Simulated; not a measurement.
One start relaxed at several levels (unnamed code in def2-TZVP with def2 ECPs; the program runs unrestricted): WN, multiplicity 4.

```xyz
2

W     -0.0233    -0.0121    -1.1144
N      0.0233     0.0121     1.1144
```
Charge 0, spin multiplicity 4.

Bonds are judged by distance (1.2 times the sum of covalent radii, 1.32 for bridging hydrogen, 1.5 where pieces are held stiffly; atoms across a flat four-ring of two O, N, S or halogen bridges, and doubly bridged s-block atoms, are not joined).

The multiplicity alone is fixed; the levels may sit in different spatial states. CCSD(T) was run as well and is left out as doubtful (T1 = 0.065).

| level | first stationary point | lowering from it (kcal/mol) | final structure | point group | N–W bonds (Å) | lowest mode (cm⁻¹) | rough cost (core-s, shared machine) |
|---|---|---|---|---|---|---|---|
| PBE | minimum | 0.0 | same bonds | C∞v | 1.674 | 1080 | 20 |
| r2SCAN | minimum | 0.0 | same bonds | C∞v | 1.669 | 1080 | 40 |
| B3LYP (VWN5) | minimum | 0.0 | same bonds | C∞v | 1.666 | 1098 | 30 |
| PBE0 | minimum | 0.0 | same bonds | C∞v | [?] | [?] | 20 |

Estimate the withheld PBE0 entries.


- PBE0, N–W bonds (Å): 1.655
- PBE0, lowest mode (cm⁻¹): 1113

No other multiplicity that converged ends lower. Spin–orbit coupling is left out, which matters for heavy atoms.
PBE, B3LYP (VWN5): At the end point <S²> = 3.80.
r2SCAN: <S²> is 3.85 against 3.75 for a pure state.
PBE0: At the end point <S²> = 3.83.
